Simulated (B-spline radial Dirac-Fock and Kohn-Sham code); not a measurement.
These are calculated numbers from a radial finite-basis atomic code; the model is multi-electron Dirac-Fock with separately optimised hole states, Breit and Lamb-shift corrections added in first order. Correlation and solid-state effects are left out.

Q: Identify the element and charge state from the binding energies below (tabulated ground configuration; the least bound level is included).

```csv
level,binding energy (eV)
1s,14780.3
2s,2381.6
2p1/2,2184.4
2p3/2,2131.2
3s,679.8
3p1/2,606.4
3d,487.8
```

A: Kr¹⁴⁺: Z = 36 with 22 electrons, [Ar] 3d4. The hydrogen-like estimate √(E/Ry) = 33.0 for the K level lies 3.0 below Z; the outermost level, at 487.8 eV, fixes the charge.

Q: An atom or ion in its tabulated ground configuration has these computed binding energies (the last is its least bound level). Which is it?

```
level  binding energy (eV)
2p1/2               2536.4
2p3/2               2451.8
3p1/2                565.1
3p3/2                551.0
3d3/2                400.7
3d5/2                398.2
   4s                235.0
```

A: Zr¹¹⁺: Z = 40 with 29 electrons, [Ar] 3d10 4s1.

Q: Identify the element and charge state from the binding energies below (tabulated ground configuration; the least bound level is included).

```
level  binding energy (eV)
    K              66837.5
   L3              11060.5
   M2               3823.5
   M4               3173.0
   N2               1697.2
   N3               1618.0
 N4,5               1457.4
```

A: Hf³⁵⁺: Z = 72 with 37 electrons, [Kr] 4d1. The hydrogen-like estimate √(E/Ry) = 70.1 for the K level lies 1.9 below Z (screening lowers it, relativity raises it); the outermost level, at 1457.4 eV, fixes the charge.

Q: Identify the element and charge state from the binding energies below (tabulated ground configuration; the least bound level is included).

| level | binding energy (eV) |
| --- | --- |
| 2s | 20167.8 |
| 2p1/2 | 19463.1 |
| 3s | 6880.8 |
| 3d3/2 | 5477.4 |
| 3d5/2 | 5350.3 |
| 4s | 3248.9 |
| 4p | 2974.4 |

A: At⁵⁰⁺: Z = 85 with 35 electrons, [Ar] 3d10 4s2 4p5.

Q: An atom or ion in its tabulated ground configuration has these computed binding energies (the last is its least bound level). Which is it?

| level | binding energy (eV) |
| --- | --- |
| L3 | 18620.3 |
| M3 | 4820.6 |
| M5 | 4006.1 |
| N2 | 1560.4 |
| N4 | 998.8 |
| P2,3 | 112.6 |
| O6,7 | 100.9 |

A: Am⁷⁺: Z = 95 with 88 electrons, [Xe] 4f14 5d10 5f3 6s2 6p5.
